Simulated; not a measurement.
A set of 12 reactions (redistribution), with CCSD(T)/CBS values in kJ/mol:

```csv
reaction,ΔE
`OB(F)[SiH2]S` + `C[O][SnH]([F])[Cl]` → `CO[SiH2]B(O)F` + `[F][SnH]([SH])[Cl]`,-69.2
`[F][GeH]` + `[SiH3][N]([SiH3])[GeH3]` → `[SiH3][N]([SiH3])[GeH]` + `[F][GeH3]`,-21.7
`CSBO[SiH3]` + `[SiH3][AsH2]` → `CSB[SiH3]` + `[SiH3]O[AsH2]`,182.4
`NB[SiH2]O` + `C[SiH](O)BO` → `CB[SiH2]O` + `N[SiH](O)BO`,77.1
`[OH][Hf]([OH])([F])[F]` + `C[S][Mg][SH]` → `[OH][Hf]([F])([F])[SH]` + `C[S][Mg][OH]`,52.9
`C/C=[N]\[GeH3]` + `[SiH3]S` → `[SH][GeH3]` + `C/C=N\[SiH3]`,-25.1
`O[SiH2]N[SiH2][SiH3]` + `N[SiH]([SiH3])Cl` → `O[SiH2]N[SiH2]Cl` + `N[SiH]([SiH3])[SiH3]`,-1.6
`O=C=[N][SnH2][Cl]` + `[F][SnH]([F])[I]` → `[Cl][SnH2][I]` + `O=C=[N][SnH]([F])[F]`,-0.3
`C[O][Bi]([F])[F]` + `CB(C)Cl` → `C[O][Bi]([F])[Cl]` + `CB(C)F`,-80.1
`[NH2][AlH][CH2][SiH3]` + `F[SiH2]O[SiH2][SiH3]` → `[NH2][AlH][O][SiH2][SiH3]` + `F[SiH2]C[SiH3]`,-31.0
`CO[Si](O)([SiH3])Br` + `F[Si]1(Cl)CO1` → `O[Si]([SiH3])(Cl)Br` + `CO[Si]1(F)CO1`,-4.0
`COB(C)OC` + `[NH2][Ga]([NH2])[Br]` → `COB(C)Br` + `C[O][Ga]([NH2])[NH2]`,125.3
```

Computed with an electronic-structure code on PBE0-D4/def2-TZVP structures; ΔE is electronic, products minus reactants. CBS: MP2 limit from def2 TZ/QZ plus the TZ coupled-cluster correction, frozen cores. Double bonds are as drawn, so ΔE can hold a change between cis and trans. DFT in def2-TZVPP. B3LYP here is the variant with VWN-RPA as its local correlation; programs differ in this. def2 core potentials past Kr. For As, Bi, Br, Ga, Ge, Hf, I, Mg, Sn outer-core shells are correlated without core-valence functions, which leaves a few kJ/mol of doubt a bond. Scalar relativity is left out up to krypton. One conformer a species, not always the lowest.

Problem. Give the mean, mean absolute and largest difference (level minus CCSD(T)/CBS, kJ/mol) for: r2SCAN-D4, B3LYP-D4, ωB97X-V, ωB97M-V, PBE, r2SCAN, PBE0, B3LYP, MP2/def2-TZVPP, CCSD/def2-TZVPP, MP2/def2-QZVPP, SCS-MP2/def2-QZVPP, MP2/CBS(def2), CCSD/CBS(def2). (An estimate is asked.)

Solution. Computed: 
```json
{"level": "r2SCAN-D4", "mean": "0.2", "mean absolute": "1.7", "largest": "4.4"}
{"level": "B3LYP-D4", "mean": "-0.7", "mean absolute": "3.1", "largest": "-6.8"}
{"level": "ωB97X-V", "mean": "0.8", "mean absolute": "2.4", "largest": "5.5"}
{"level": "ωB97M-V", "mean": "0.8", "mean absolute": "2.6", "largest": "8.2"}
{"level": "PBE", "mean": "0.3", "mean absolute": "2.7", "largest": "-8.5"}
{"level": "r2SCAN", "mean": "0.1", "mean absolute": "1.7", "largest": "4.4"}
{"level": "PBE0", "mean": "0.2", "mean absolute": "2.4", "largest": "6.2"}
{"level": "B3LYP", "mean": "-1.1", "mean absolute": "3.9", "largest": "-8.0"}
{"level": "MP2/def2-TZVPP", "mean": "-0.8", "mean absolute": "2.0", "largest": "-3.9"}
{"level": "CCSD/def2-TZVPP", "mean": "-0.5", "mean absolute": "2.2", "largest": "-6.5"}
{"level": "MP2/def2-QZVPP", "mean": "-0.7", "mean absolute": "1.7", "largest": "4.6"}
{"level": "SCS-MP2/def2-QZVPP", "mean": "-1.1", "mean absolute": "1.2", "largest": "-2.4"}
{"level": "MP2/CBS(def2)", "mean": "-0.5", "mean absolute": "1.9", "largest": "6.5"}
{"level": "CCSD/CBS(def2)", "mean": "-0.2", "mean absolute": "1.7", "largest": "3.4"}
```

The largest T1 diagnostic in the set is 0.016, for `O=C=[N][SnH]([F])[F]` (customary mark 0.02).

CCSD(T)/CBS is a level of theory with its own doubt, and the functionals carry their triple-zeta basis error, so these figures describe this set and don't rank the functionals.

Wall times of runs on species here (3 to 15 atoms): PBE0-D4/def2-TZVPP single point (48 runs), 1 to 13 s each on 2 to 4 threads, plus one NVIDIA H100 GPU for 3 of the runs; r2SCAN-D4/def2-TZVPP single point (48 runs), 1.4 to 17 s each on 2 to 4 threads, plus one NVIDIA H100 GPU for 3 of the runs; B97M-V/def2-TZVPP single point (35 runs), 1.8 to 24 s each on 2 to 4 threads; CCSD(T)/def2-QZVPP single point (3 runs), 6.5 to 29 s each on 2 threads, plus one NVIDIA H100 GPU for 2 of the runs; PBE0-D4/def2-TZVP relaxation (48 runs), 5.5 s to 9 min each on 2 to 4 threads, plus one NVIDIA H100 GPU for 4 of the runs; PBE0-D4/def2-TZVP vibrational analysis (35 runs), 13 s to 8.5 min each on 2 to 4 threads, plus one NVIDIA H100 GPU for one of the runs. They ran on various AMD EPYC, Arm Neoverse and Intel Xeon processors (where recorded). Some hosts and some GPUs were shared, so the times are rough. The program was a development build.
